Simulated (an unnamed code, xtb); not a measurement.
PBE against PBE0 for [HI2Si]+, multiplicity 1. Each level is taken at its own relaxed geometries (xtb for GFN2-xTB; the unnamed code for the rest; where no basis is named, def2-TZVP with def2 ECPs; correlated levels with the program's default frozen cores; DFT functionals carry a dispersion term only where D3 is named).

The structure compared is the lowest at PBE0 among those that both levels reach and that pass the checks made (modes over 15 cm⁻¹, clear bonding, no singlet with degenerate open orbitals and, where defined, T1 under 0.022 for singlets or 0.03 for open shells and <S²> within 0.1 of the pure value). Its geometry at PBE:

```xyz
4

I     -2.0081    -1.0290     0.2078
Si    -0.0063     0.1752     0.0235
I      2.0736    -0.7939    -0.4516
H     -0.0592     1.6476     0.2203
```
Charge +1, spin multiplicity 1.

```
quantity                               GFN2-xTB    PBE        PBE0    MP2
-------------------------------------  --------  -----  ----------  -----
mean I–Si bond (Å)                        2.403  2.343  (withheld)  2.309
mean Si–H bond (Å)                        1.447  1.486  (withheld)  1.466
highest mode (cm⁻¹)                        2381   2207  (withheld)   2351
harmonic zero-point energy (kcal/mol)      6.24   6.08  (withheld)   6.57
```

Task: Estimate the withheld PBE0 values from the levels shown.

Result: 
- mean I–Si bond (Å), PBE0: 2.323
- mean Si–H bond (Å), PBE0: 1.475
- highest mode (cm⁻¹), PBE0: 2286
- harmonic zero-point energy (kcal/mol), PBE0: 6.35

PBE − PBE0: mean I–Si bond (Å) +0.021; mean Si–H bond (Å) +0.012; highest mode (cm⁻¹) -79; harmonic zero-point energy (kcal/mol) -0.26.

The ab initio and DFT runs are restricted. MP2 started from a stationary point reached with PBE/def2-TZVP with def2 ECPs. Only some starts were tried; other isomers or loose complexes may lie lower. Modes are matched by rank, not by symmetry. 

PBE0 is itself an approximate functional, so these are differences between two approximations. Differences are taken before rounding.
Bonds are judged by distance (1.2 times the sum of covalent radii, 1.32 for bridging hydrogen, 1.5 where pieces are held stiffly; atoms across a flat four-ring of two O, N, S or halogen bridges, and doubly bridged s-block atoms, are not joined).
